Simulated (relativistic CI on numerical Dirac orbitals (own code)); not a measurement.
## Lr LXVIII: q coefficients and field-shift factors

Calculated at this level of theory: Dirac-Coulomb-Breit CI, separate exchange-only KLI orbitals for each configuration, derivatives by finite differences, unscaled Slater integrals, QED left out (own radial code, finite nucleus).

CI space (outside the closed core [Ar] 3d10): 4s2.4p6, 4s2.4p5.4d, 4s2.4p5.4f, 4s.4p6.4d, 4s.4p6.4f, 4p6.4d2, 4p5.4d3, 4p5.4d2.4f. Double excitations out of closed p, d and f shells are left out; levels of such configurations are missing from the list, as are those of other unlisted configurations, and high levels can miss mixing partners.

With x = (α/α₀)² − 1 an excitation energy changes as ω = ω₀ + qx; K = 2q/ω₀ is the relative enhancement. Terms are leading LS components, so labels can repeat. The field-shift factor is F = δν/δ⟨r²⟩ for the transition from the lowest level.

Lowest level 4s2.4p6 1S_0.

```
           Level  ω₀ (cm⁻¹)   q (cm⁻¹)      K  F (GHz/fm²)
4s2.4p5.4d 3P°_0    2072696     184400  0.178          161
4s2.4p5.4d 3P°_1    2151985     198900  0.185          166
4s2.4p5.4d 3F°_3    2170100     185100  0.171          156
4s2.4p5.4d 3D°_2    2190367     186800  0.171          163
4s2.4p5.4d 3F°_4    2998312  1.102e+06  0.735          286
4s2.4p5.4d 1D°_2    3031817  1.104e+06  0.728          298
4s2.4p5.4d 3D°_3    3100063  1.104e+06  0.712          302
4s2.4p5.4d 1P°_1    3330052  1.129e+06  0.678          275
 4s2.4p5.4f 3D_1    5498664  1.148e+06  0.418          351
 4s2.4p5.4f 3G_4    5570780  1.122e+06  0.403          527
 4s2.4p5.4f 3D_2    5576079   1.15e+06  0.412          441
 4s2.4p5.4f 3F_3    5615319  1.127e+06  0.401          523
 4s2.4p5.4f 3G_5    5813984  1.379e+06  0.474          575
```

At this charge energies of transitions that change n are usually good to better than 1 %, and those within a shell (Δn = 0) to a few per cent.
